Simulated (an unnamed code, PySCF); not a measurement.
Molecule: CHNO (charge 0, triplet). 
Coordinates optimised at B3LYP-D3(BJ)/def2-TZVP (unnamed code):
```xyz
4

N     -1.1108     0.2803     0.0806
C      0.0720    -0.4387     0.0033
O      1.1241     0.0896    -0.1842
H     -1.6493    -0.0469     0.8900
```
Charge 0, spin multiplicity 3.

Total electronic energies in hartree. Conventions: valence correlation only, UHF/UKS for unpaired electrons, spin-orbit terms neglected. Non-relativistic unless marked X2C. CBS(X,Y): correlation extrapolated as X^-3; Hartree-Fock from the larger set.

| level | program | energy (Eh) |
|---|---|---|
| HF/aug-cc-pVDZ | unnamed code | … |
| HF/cc-pwCVTZ | unnamed code | -167.72787 |
| RI-HF/aug-cc-pVTZ | unnamed code | … |
| TPSS-D3(BJ)/def2-TZVPD | PySCF + dftd3 | -168.65253 |
| TPSS-D4/def2-TZVPD | PySCF + dftd4 | -168.65258 |
| PBE0/def2-SVP | unnamed code | -168.23521 |
| PBE0/def2-QZVPP | unnamed code | -168.44234 |
| TPSSh-D4/def2-TZVPD | PySCF + dftd4 | -168.62929 |
| HSE06-D4/def2-TZVPD | unnamed code + dftd4 | -168.42709 |
| MP2/aug-cc-pVTZ | unnamed code | -168.26485 |
| MP2/CBS(cc-pVTZ,cc-pVQZ) | unnamed code | -168.3326 |
| RI-MP2/cc-pVTZ | unnamed code | -168.25183 |
| RI-MP2/cc-pVQZ | unnamed code | -168.30366 |
| RI-MP2/CBS(cc-pVTZ,cc-pVQZ) | unnamed code | -168.3324 |
| SCS-MP2/STO-3G | unnamed code | -165.57077 |
| SCS-MP2/6-31G* | unnamed code | -168.05606 |
| SCS-MP2/cc-pVTZ | unnamed code | -168.23807 |
| SCS-MP2/cc-pVQZ | unnamed code | … |
| CCSD/cc-pwCVTZ | unnamed code | -168.28030 |
| CCSD(T)/6-31G | unnamed code | -167.87792 |
| X2C-CCSD(T)/cc-pVTZ-DK | unnamed code | -168.39107 |
| CCSD(T) with core electrons/cc-pwCVTZ | unnamed code | -168.45769 |
| CCSD(T)/CBS(cc-pVTZ,cc-pVQZ) | unnamed code | -168.3715 |

### Question
Complete the blanks.

### Answer

- HF/aug-cc-pVDZ, energy (Eh): -167.69222
- RI-HF/aug-cc-pVTZ, energy (Eh): -167.72947
- SCS-MP2/cc-pVQZ, energy (Eh): -168.29284
